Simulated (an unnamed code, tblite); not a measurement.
Alloy nanocrystal family: gap (eV) at several levels, gas phase, relaxed structures; the unnamed code, xTB through tblite. Core potentials for Sn in the def2 sets, no spin–orbit coupling. A dash marks a value that wasn't run or was left out as unsound. The structures are stationary points that may keep the symmetry of their start.

| species | state | geometry | GFN1-xTB | GFN2-xTB | PBE-D4/def2-SVP | PBE-D4/def2-TZVP | PBE0-D4/def2-SVP | PBE0-D4/def2-TZVP |
| --- | --- | --- | --- | --- | --- | --- | --- | --- |
| CH30Si21, rod, 1 C, side | singlet | PBE-D4/def2-SVP | 2.71 | 2.88 | 4.09 | 3.93 | 5.69 | 5.54 |
| Si9GeH16, 1 Ge, core | singlet | r2SCAN-D4/def2-SVP | 3.10 | 3.26 | 5.01 | 4.85 | 6.74 | 6.58 |
| Sn4Ge2H12, rod, 2 Ge, core | singlet | PBE-D4/def2-SVP | 3.13 | 2.43 | 4.21 | 4.12 | 5.88 | 5.77 |
| Si8Sn2H18, disc, 2 Sn, side | singlet | PBE0-D4/def2-SVP | 2.76 | 2.54 | 4.24 | 4.09 | 5.86 | 5.71 |
| Si8Ge8H26, rod, 8 Ge, core | singlet | r2SCAN-D4/def2-SVP | 3.00 | 3.21 | 4.58 | 4.47 | 6.22 | 6.09 |
| Si8Ge8H26, rod, 8 Si, random | singlet | r2SCAN-D4/def2-SVP | 3.13 | 3.29 | 4.59 | 4.44 | 6.23 | 6.07 |
| Sn12GeH20, 1 Ge, core | singlet | PBE-D4/def2-SVP | 2.22 | 1.55 | 3.50 | 3.43 | 5.14 | 5.06 |
| SiSn8H16, disc, 1 Si, core | singlet | PBE-D4/def2-SVP | 2.85 | 2.05 | 3.94 | – | 5.59 | – |
| Sn7Ge7H20, 7 Ge, random | singlet | r2SCAN-D4/def2-SVP | 2.92 | 2.10 | 3.77 | 3.69 | 5.39 | 5.30 |

Over the 8 species that have every level, the mean is 2.87 at GFN1-xTB, 2.66 at GFN2-xTB, 4.25 at PBE-D4/def2-SVP, 4.13 at PBE-D4/def2-TZVP, 5.90 at PBE0-D4/def2-SVP, 5.76 at PBE0-D4/def2-TZVP. Orbital gaps grow with the share of exact exchange and aren't one observable across functionals.

Time and hardware: PBE0-D4/def2-SVP relaxation in the unnamed code (28 atoms), 2.8 min on 4 threads. The hosts and some GPUs were shared with other jobs. The unnamed code was a development build.
